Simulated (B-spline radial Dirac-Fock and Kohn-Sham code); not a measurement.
Calculated with a B-spline atomic structure program, using Dirac-Fock energy differences between relaxed states, corrected for Breit and QED terms. Free atoms and ions in their tabulated ground configurations, energies from the vacuum level.

Q: Order these levels by binding energy, lowest first.
A. Es³⁺ 5d5/2
B. Am³⁺ 6s
C. Co⁵⁺ 3d
D. Kr²⁺ 3d5/2
E. Ni⁶⁺ 3p1/2
F. At⁺ 5p1/2

A: B (86.46 eV), C (99.88 eV), D (119.5 eV), F (164.2 eV), A (170.6 eV), E (200.7 eV).
